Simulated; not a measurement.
def2 core potentials replace the inner electrons of Te. The geometry has C3v symmetry (within 0.05 Å) and had no frequency check at the DFT level, so a distortion to lower symmetry isn't ruled out.

B3LYP has the VWN-RPA correlation part, as in Gaussian. 

TeSi28H36 (central Si replaced) (charge 0, multiplicity 1)

Level of theory: B3LYP-D3(BJ)/def2-SVP // PBE-D3(BJ)/def2-SVP.

```yaml
HOMO: -4.60 eV
dipole_moment: 7.63 D
LUMO: -2.55 eV
HOMO–LUMO gap: 2.05 eV
total_energy: -8394.0938 Ha
cost: around 10 core-minutes (rough)
```

```xyz
65

Te    -0.1879     0.1883    -0.1878
Si    -1.3830    -1.4603     1.4602
Si    -2.3914     2.3928    -2.3928
Si     1.4597    -1.4595    -1.3832
Si     1.4618     1.3820     1.4616
Si    -2.7154    -2.7209    -0.0139
Si    -2.8726     0.1118    -2.8743
Si    -2.7139     0.0131     2.7230
Si    -2.8717     2.8717    -0.1109
Si    -0.0136    -2.7214    -2.7152
Si     0.0694    -2.7694     2.7676
Si    -0.1097     2.8730    -2.8721
Si    -0.0119     2.7141     2.7227
Si     2.7681    -2.7680     0.0689
Si     2.7223     0.0131    -2.7153
Si     2.7688    -0.0714     2.7699
Si     2.7239     2.7129    -0.0122
Si    -4.0303    -1.4132    -1.4763
Si    -4.0291     1.4778     1.4184
Si    -1.4374    -4.0979    -1.4372
Si    -1.4764    -1.4154    -4.0313
Si    -1.4334     1.4344     4.0995
Si    -1.4771     4.0286     1.4179
Si     1.5159    -4.1426     1.5147
Si     1.5176    -1.5202     4.1425
Si     1.4171     1.4775    -4.0304
Si     1.4165     4.0288    -1.4738
Si     4.1422    -1.5182     1.5175
Si     4.0998     1.4342    -1.4357
H     -3.5833    -3.5692     0.8889
H     -3.9463     0.2009    -3.9483
H     -3.5808    -0.8907     3.5714
H     -3.9455     3.9457    -0.1994
H      0.8905    -3.5696    -3.5819
H     -0.8396    -3.6250     3.6218
H     -0.1977     3.9476    -3.9452
H      0.8913     3.5816     3.5712
H      3.6230    -3.6226    -0.8403
H      3.5695    -0.8915    -3.5823
H      3.6242     0.8365     3.6255
H      3.5729     3.5804     0.8904
H     -4.6365    -2.4525    -2.3942
H     -5.1650    -0.7886    -0.7108
H     -5.1689     0.7154     0.7995
H     -4.6277     2.3990     2.4592
H     -2.4035    -4.7391    -2.4040
H     -0.7090    -5.1939    -0.7084
H     -2.3955    -2.4557    -4.6341
H     -0.7120    -0.7937    -5.1684
H     -2.3986     2.3998     4.7443
H     -0.7029     0.7037     5.1928
H     -2.3971     4.6279     2.4594
H     -0.7143     5.1678     0.7983
H      0.7963    -5.2470     0.7942
H      2.4908    -4.7597     2.4893
H      0.7996    -0.8033     5.2503
H      2.4934    -2.4967     4.7550
H      0.7951     0.7135    -5.1676
H      2.4581     2.3962    -4.6327
H      0.7930     5.1631    -0.7069
H      2.4558     4.6351    -2.3919
H      4.7564    -2.4949     2.4921
H      5.2486    -0.7996     0.7991
H      5.1941     0.7033    -0.7069
H      4.7432     2.4002    -2.4012
```
Charge 0, spin multiplicity 1.
